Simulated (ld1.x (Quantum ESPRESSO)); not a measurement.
# Building the TM semilocal potential for californium (Cf) (LDA (PZ), scalar-relativistic).

ld1.x (Quantum ESPRESSO) 7.5 input, shortened:

```
&input
   title='Cf', zed=98., rel=1, dft='PZ', iswitch=3,
   config='[Rn] 5f10 6d0 7s1 7p0'
 /
 &inputp
   pseudotype=1, tm=.true., lloc=0,
   nlcc=.true., rcore=1.45
 /
4
7P  2  1   0.00   0.00  3.90  3.90  0.0
6D  3  2   0.00   0.00  3.45  3.45  0.0
5F  4  3  10.00   0.00  1.55  1.55  0.0
7S  1  0   1.00   0.00  2.50  2.50  0.0
 &test
   configts(1)='5f10 6d0 7s1 7p0'
 /
```

All-electron outer shells of the reference configuration (LDA (PZ), scalar-relativistic, ld1.x):

| shell | level (eV) | outermost node (bohr) | outermost maximum (bohr) |
| --- | --- | --- | --- |
| 6s | -63.32 | 0.69 | 1.18 |
| 6p | -31.08 | 0.79 | 1.44 |
| 5f | -10.92 | 0.38 | 0.87 |
| 7s | -9.67 | 1.55 | 3.09 |
| 6d | -6.74 | 0.94 | 2.26 |
| 7p | -5.25 | 2.01 | 4.27 |

Calculated quality:

| Quantity | Value |
| --- | --- |
| Cutoffs needed | 140 Ry and 180 Ry (the cutoffs (Ry, on a coarse ladder) from which the occupation-weighted sum of valence levels, in a spherical-Bessel basis at the reference potential, stays within 10 and 1 mRy of its value at 400 Ry) |
| Ghost test | no extra level below or beside the all-electron valence levels (p, d, f, s tested); the semilocal form is local in each channel, so this says nothing of the separable form that plane-wave codes build from it (spherical-Bessel basis up to 400 Ry, 20 bohr box) |
| Largest excitation error | -858 meV (all-electron minus pseudo) for 5f9 6d0 7s0 7p0, out of 7 test configurations |

Generation and tests took about 2.8 s on one core of a shared server CPU.
